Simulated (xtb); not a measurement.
Intended: H3Sb, charge -1, doublet, at the geometry of the source list (a state made from the parent by changing its charge; the spin is typed, not shown lowest), xtb with GFN2-xTB with ALPB(water).

Here is a job for xtb.
```
$ xtb mol.xyz --gfn 2 --chrg -1 --uhf 1 --alpb df --json

# file mol.xyz
4

Sb     0.00190000    -0.00510000     0.74390000
H     -0.87650000    -1.04080000    -0.25290000
H     -0.46500000     1.28180000    -0.23730000
H      1.33960000    -0.23590000    -0.25370000
```

What the program printed (banner, timings and long lists left out):

```
   ID    Z sym.   atoms
    1   51 Sb     1
    2    1 H      2-4

           -------------------------------------------------
          |                Calculation Setup                |
           -------------------------------------------------

########################################################################
[ERROR] Program stopped due to fatal error
-2- Could not setup defaults
-1- solv_model_loadInternalParam: solvent: 'df' is not parametrized
########################################################################
```

Problem. Diagnose this run.

Solution. The solvent name `df` is not one that ALPB knows. The program stops before any SCF cycle: `-1- solv_model_loadInternalParam: solvent: 'df' is not parametrized`. Mend: a solvent from the ALPB list, here water as intended.
```diff
-$ xtb mol.xyz --gfn 2 --chrg -1 --uhf 1 --alpb df --json
+$ xtb mol.xyz --gfn 2 --chrg -1 --uhf 1 --alpb water --json
```
The mended run converges to -3.88301 Eh.
